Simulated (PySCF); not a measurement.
# What settings do to a single point of [Nd(H2O)6]3+

The sound run of [Nd(H2O)6]3+ (singlet in the valence; each metal's 4f electrons, 3 of them, lie in its core potential, out of spins and levels) uses PySCF 2.14.0, RKS B3LYP, Nd lcecp-1-SVP with ECP49, O def2-SVP, H def2-SVP; non-relativistic Hamiltonian with scalar-relativistic core potentials where named; density fitting; no spin-orbit coupling, grid (50, 194), threshold 1e-8 Eh and 55 cycles, at the relaxed geometry:

```xyz
19

Nd    0.0000    0.0000    0.0000
O     0.0000    0.0000    2.4442
H     0.7716   -0.0060    3.0483
H    -0.7716    0.0060    3.0483
O     0.0000    0.0000   -2.4442
H     0.7716    0.0060   -3.0483
H    -0.7716   -0.0060   -3.0483
O     2.4445    0.0000    0.0000
H     3.0486   -0.7717   -0.0049
H     3.0486    0.7717    0.0049
O     0.0000    2.4441    0.0000
H    -0.0016    3.0482    0.7717
H     0.0016    3.0482   -0.7717
O    -2.4445    0.0000    0.0000
H    -3.0486    0.7717   -0.0049
H    -3.0486   -0.7717    0.0049
O     0.0000   -2.4441    0.0000
H     0.0016   -3.0482    0.7717
H    -0.0016   -3.0482   -0.7717
```

There Nd1 has a Mulliken charge of 1.36 e and the dipole about the centre of mass is 0.00 D. Each run below changes one thing and starts from free metal ions and neutral atoms unless it says otherwise; with 55 cycles, smearing, a level shift and second-order steps follow where DIIS fails, and their cycles count. Energy shifts count from the sound run. On f atoms grids over 110 angular points are at least (60, 302).

```
                                change        outcome  cycles  energy shift (eV)  largest force component (eV/Å)  charge on Nd1 (e)  dipole about the centre of mass (D)
O5 put 0.8 Å from Nd1, limit 93 cycles      converged      12             192.05                          943.59               1.10                                 1.72
                       threshold 0.001      converged       6             0.0000                            0.00               1.36                                 0.00
                         cycle limit 8  not converged       8                  –                               –                  –                                    –
                all coordinates × 0.94      converged       9               1.82                            2.84               1.23                                 0.00
```

Question: How does the run with this change end: start from a density of up to 30 smeared cycles (not counted)?

Answer: outcome converged, cycles 5, energy shift (eV) 0.0000, largest force component (eV/Å) 0.00, charge on Nd1 (e) 1.36, dipole about the centre of mass (D) 0.00.

Unsound on purpose, so not properties of the compound: O5 put 0.8 Å from Nd1, limit 93 cycles.

Forces carry noise of the integration grid, about 0.01 to 0.03 eV/Å.

An lcecp potential fixes the number of 4f electrons, so in runs with it no electron can move into or out of that shell.

Run times: 7 timed runs behind this (inputs of 19 atoms; 1 unconverged or failed) lasted 5.2 s to 4.6 min of wall time each (median 11 s), on 4 threads of Arm Neoverse V1. The hosts were shared, so the times are rough.
